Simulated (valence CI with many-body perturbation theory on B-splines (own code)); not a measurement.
Results of a calculation; reference values are marked as such.
**Basis-set convergence for Mt38+**

Method: relativistic CI+MBPT: three valence electrons over a frozen Dirac-Fock core [Xe] 4f14, a basis of 7 s, 7 p, 8 d, 6 f, 4 g, 1 h functions for each j, with the one-electron correlation potential Σ1, the two-electron term Σ2, the three-electron term Σ3, Breit, model QED; selected CI, second order for the rest, scaled by the run's own slope (own B-spline code, finite nucleus).

No measured spectrum was set against this ion. As an estimate, large intervals hold to a few tenths of a per cent, small ones and those within an open d or f shell to about a per cent. Only levels of the ground parity were solved; by the run's estimate the other parity begins above the list, which can be wrong where configurations are misplaced.

The reference run has the lowest level (5d3/2^3) J=3/2 and an ionisation energy of 1354.02 eV. Its largest variational space holds 4707 state functions.

Levels are named by their leading jj configuration (3d3/2^4 stands for four electrons in 3d with j = 3/2), which in mixed levels can hold well under half, so a name can repeat and another be missing. Letters in brackets count levels of one name in rising energy.

Changed runs:
A. basis 6 s, 6 p, 5 d, 5 f, 1 g
B. basis 5 s, 5 p, 4 d, 4 f

Excitation energies of the reference run in cm⁻¹, and shifts in cm⁻¹:

| Level | Reference | A | B |
| --- | --- | --- | --- |
| (5d3/2^2 5d5/2) J=5/2 [a] | 254360 | -191 | -613 |
| (5d3/2^2 5d5/2) J=3/2 | 267377 | -159 | -203 |
| (5d3/2^2 5d5/2) J=1/2 | 281326 | -98 | +158 |
| (5d3/2^2 5d5/2) J=9/2 | 281344 | -18 | +354 |
| (5d3/2^2 5d5/2) J=7/2 | 281644 | -47 | +194 |
| (5d3/2^2 5d5/2) J=5/2 [b] | 339908 | +97 | +992 |
| (5d3/2 5d5/2^2) J=7/2 [a] | 530971 | -201 | -516 |
| (5d3/2 5d5/2^2) J=9/2 | 544743 | -148 | -142 |
| (5d3/2 5d5/2^2) J=3/2 [a] | 553978 | -112 | -121 |
| (5d3/2 5d5/2^2) J=1/2 | 561421 | -77 | +319 |
| (5d3/2 5d5/2^2) J=5/2 [a] | 562353 | -136 | +53 |
| (5d3/2 5d5/2^2) J=11/2 | 568489 | -25 | +645 |
| Ionisation energy (eV) | 1354.02 | -0.05 | -0.14 |

Run times: 3 timed runs behind this took 48 to 59 s of wall time each, on one thread of Arm Neoverse V1. The hosts were shared with other jobs, which can slow a run.
